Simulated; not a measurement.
Consider the ligand exchange at the Si–C bond: `F[C]1=C([SiH3])[CH2][AlH]1` + `[OH][Al]([SH])[SH]` → `[SiH3][O][Al]([SH])[SH]` + `F[C]1=C[CH2][AlH]1`.

Program: an electronic-structure code. Geometries: PBE0-D4/def2-TZVP. ΔE: electronic, gas phase. CCSD(T)/CBS adds triple-zeta CCSD(T) − MP2 to the extrapolated MP2 energy (def2 sets, frozen cores). Functionals use def2-TZVPP. Each species was taken in one conformer, which may not be the lowest.

```
             level  ΔE (kcal/mol)  difference from CCSD(T)/CBS
            PBE-D4          -20.1                          3.9
         r2SCAN-D4          -23.3                          0.7
           ωB97X-V          -24.3                         -0.3
            B2PLYP          -25.1                         -1.1
               PBE          -20.8                          3.2
            r2SCAN          -23.5                          0.5
              PBE0          -22.7                          1.3
    MP2/def2-TZVPP          -23.7                          0.3
SCS-MP2/def2-TZVPP          -25.2                         -1.2
   CCSD/def2-TZVPP          -25.3                         -1.3
     HF/def2-QZVPP          -31.5                         -7.5
    MP2/def2-QZVPP          -23.8                          0.2
SCS-MP2/def2-QZVPP          -25.3                         -1.3
      HF/CBS(def2)          -31.5                         -7.5
     MP2/CBS(def2)          -23.6                          0.4
    CCSD/CBS(def2)          -25.2                         -1.2
       CCSD(T)/CBS          -24.0                            0
```

Largest T1 diagnostic among the species: 0.013.

From PBE to PBE0 (25 % exact exchange), in def2-TZVPP and without D4, ΔE moves by −1.9 kcal/mol. In def2-TZVPP, CCSD(T) changes the Hartree–Fock value by +6.9 kcal/mol (the triples alone add +1.3 kcal/mol) and MP2 changes it by +7.3 kcal/mol. The D4 term adds +1.1 kcal/mol with B3LYP and +0.6 kcal/mol with PBE0; it sums over pairs of atoms, weighted by their polarisabilities, and B3LYP, whose exchange is more repulsive, gets the larger term.

B3LYP here is the variant with VWN-RPA as its local correlation; programs differ in this.

CCSD(T)/CBS has its own doubt, a few kJ/mol and more with outer-core shells, so smaller differences from it don't rank the levels.

Wall times of runs on species here (7 to 12 atoms): PBE-D4/def2-TZVPP single point (4 runs), 2.2 to 3.7 s each; PBE0-D4/def2-TZVPP single point (4 runs), 3 to 4.3 s each; wB97X-V/def2-TZVPP single point (4 runs), 7.5 to 12 s each; MP2/def2-QZVPP single point (4 runs), 13 to 32 s each; CCSD(T)/def2-TZVPP single point (4 runs), 50 s to 4.5 min each; PBE0-D4/def2-TZVP vibrational analysis (3 runs), 75 s to 3.2 min each. They ran on 2 to 4 threads of Arm Neoverse V1 or Arm Neoverse V2 (where recorded). Some hosts were shared, and the program was a development build.
